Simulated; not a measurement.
Species: Cn. Configuration: [Rn] 5f14 6d10 7s1 7d1 (a chosen configuration; the ground configuration is not known). Calculated with a radial shooting solver on a logarithmic mesh with Libxc functionals: scalar-relativistic Kohn-Sham, PBEsol, spin-polarised, spherical densities, finite nucleus; open shells are filled with parallel spins first (spin-orbit coupling, left out, can overturn this in heavy ions); Fermi nuclear charge, rms radius 6.07 fm (estimated from 0.836 A^(1/3) + 0.57 fm).

Normalised radial functions P(r) = r R(r), r in bohr:

| r | 5f down | 7s down | 6d down |
|---|---|---|---|
| 0.001858 | 0.0000 | 0.0676 | 0.0001 |
| 0.002642 | 0.0000 | 0.0716 | 0.0003 |
| 0.003757 | 0.0000 | 0.0698 | 0.0009 |
| 0.005385 | 0.0001 | 0.0577 | 0.0021 |
| 0.007656 | 0.0002 | 0.0317 | 0.0051 |
| 0.01097 | 0.0008 | -0.0108 | 0.0121 |
| 0.0156 | 0.0028 | -0.0611 | 0.0271 |
| 0.02237 | 0.0093 | -0.0982 | 0.0578 |
| 0.0318 | 0.0285 | -0.0836 | 0.1093 |
| 0.04522 | 0.0800 | 0.0047 | 0.1764 |
| 0.06481 | 0.2018 | 0.1193 | 0.2184 |
| 0.09216 | 0.4185 | 0.1122 | 0.1484 |
| 0.1321 | 0.6817 | -0.0795 | -0.0818 |
| 0.1878 | 0.7362 | -0.1842 | -0.2871 |
| 0.2671 | 0.2776 | 0.0610 | -0.1428 |
| 0.3828 | -0.6376 | 0.2564 | 0.3039 |
| 0.5443 | -1.2826 | -0.0940 | 0.3802 |
| 0.7802 | -1.1641 | -0.3873 | -0.1897 |
| 1.109 | -0.6247 | 0.0257 | -0.7647 |
| 1.577 | -0.2046 | 0.6224 | -0.8418 |
| 2.261 | -0.0371 | 0.7463 | -0.5481 |
| 3.215 | -0.0035 | 0.4557 | -0.2376 |
| 4.608 | -0.0001 | 0.1510 | -0.0626 |
| 6.552 | 0.0000 | 0.0269 | -0.0096 |
| 9.391 | 0.0000 | 0.0017 | -0.0005 |
| 13.35 | 0.0000 | 0.0000 | 0.0000 |
| 18.99 | 0.0000 | 0.0000 | 0.0000 |
| 27.22 | 0.0000 | 0.0000 | 0.0000 |

5f down: eigenvalue -78.769 eV, 1 radial node at r = 0.301 bohr, <r> = 0.710 bohr, 90 % of the charge inside 1.07 bohr. 7s down (empty): eigenvalue -14.328 eV, 6 radial nodes at r = 0.0101, 0.0446, 0.116, 0.251, 0.509, 1.09 bohr, <r> = 2.34 bohr, 90 % of the charge inside 3.40 bohr. 6d down: eigenvalue -13.971 eV, 3 radial nodes at r = 0.118, 0.302, 0.708 bohr, <r> = 1.70 bohr, 90 % of the charge inside 2.56 bohr.

Time and hardware: the run behind this took 0.56 s on one thread of Arm Neoverse N1. The host was shared with other jobs, which can slow a run.
